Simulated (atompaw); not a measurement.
## PBEsol PAW (atompaw) dataset for Nd (Z = 60), scalar-relativistic all-electron reference.

- Element: neodymium
- Generator: atompaw 4.2.0.5
- Type: PAW
- Functional: PBEsol
- Relativity: scalar-relativistic
- Frozen core: [Kr] 4d10
- Valence charge: 14
- Reference configuration: 4f4 5s2 5p6 5d0 6s2 6p0
- Partial waves: 5s (bound): rc 1.95 bohr; 6s (bound): rc 3.00 bohr; 5p (bound): rc 2.75 bohr; 6p (bound, empty): rc 3.00 bohr; 5d (bound, empty): rc 3.00 bohr; 5d channel at 1.5 Ry: rc 3.00 bohr; 4f (bound): rc 1.75 bohr; 4f channel at 0.85 Ry: rc 1.75 bohr
- Local potential: ultrasoft scheme with l = 4 at 0 Ry, radius 2.65 bohr
- Core correction: smooth core density matched at 2.45 bohr
- Augmentation charge: sinc compensation charge, radius 2.40 bohr; PAW radius 3.00 bohr; waves and projectors: custom rrkj vanderbiltortho

Task: Is a potential produced?

Result: No. atompaw 4.2.0.5 stopped with "atompaw: The overlap operator has at least one negative eigenvalue!": the overlap operator built from these waves and projectors is not positive definite.

The atompaw run behind this lasted 19 s of wall time on one thread (processor not recorded).
